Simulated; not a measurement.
Species: the curium ion Cm49+. Configuration: [Kr] 4d10 4f1 (the NIST ground configuration). Calculated with a radial shooting solver on a logarithmic mesh with Libxc functionals: non-relativistic Kohn-Sham, LB94 model potential, spin-polarised, spherical densities, point nucleus; open shells are filled with parallel spins first (spin-orbit coupling, left out, can overturn this in heavy ions); relativity is left out, which matters for an element this heavy.

Normalised radial functions P(r) = r R(r), r in bohr:

| r | 4s down |
|---|---|
| 0.001952 | 0.2779 |
| 0.002481 | 0.3346 |
| 0.003154 | 0.3964 |
| 0.004009 | 0.4597 |
| 0.005097 | 0.5177 |
| 0.006479 | 0.5596 |
| 0.008237 | 0.5696 |
| 0.01047 | 0.5273 |
| 0.01331 | 0.4102 |
| 0.01692 | 0.2005 |
| 0.02151 | -0.1019 |
| 0.02735 | -0.4601 |
| 0.03477 | -0.7831 |
| 0.0442 | -0.9249 |
| 0.05618 | -0.7284 |
| 0.07142 | -0.1326 |
| 0.0908 | 0.6887 |
| 0.1154 | 1.2798 |
| 0.1467 | 1.1101 |
| 0.1865 | 0.0364 |
| 0.2371 | -1.3592 |
| 0.3015 | -2.1262 |
| 0.3832 | -1.8404 |
| 0.4872 | -0.9907 |
| 0.6193 | -0.3208 |
| 0.7873 | -0.0570 |
| 1.001 | -0.0048 |

4s down: eigenvalue -3280.0 eV, 3 radial nodes at r = 0.0200, 0.0744, 0.188 bohr, <r> = 0.322 bohr, 90 % of the charge inside 0.454 bohr.

The calculation behind this took 0.2 s of wall time on one thread (processor not recorded).
